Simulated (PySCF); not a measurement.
AlN, triplet, geometry from GFN2-xTB (such geometries of metal compounds can be far from the true shape).

PySCF was given this input:
```python
from pyscf import gto, scf, dft, solvent

mol = gto.Mole()
mol.atom = '''
    Al   -0.00000000   -0.00000000   -0.59733437
    N     0.00000000    0.00000000    1.10933526
'''
mol.basis = 'def2-tzvp'
mol.spin = 2
mol.verbose = 4
mol.build()

mf = dft.UKS(mol)
mf.xc = 'm062x'
mf = mf.PCM()
mf.with_solvent.method = 'IEF-PCM'
mf.with_solvent.eps = 7.4257
mf.with_solvent.r_probe = 0.5
mf.kernel()
mf.analyze()
```

Question: What does this run give for the dipole moment, HOMO energy, <S^2>, nuclear repulsion energy, total energy?

Answer: 
```json
{
  "dipole_moment": "3.47 D",
  "HOMO energy": "-7.80 eV",
  "<S^2>": "2.024",
  "nuclear_repulsion_energy": "28.2158 Eh",
  "total_energy": "-297.027385 Ha"
}
```

These values belong to the state on which the SCF converged, which isn't shown to be the lowest.
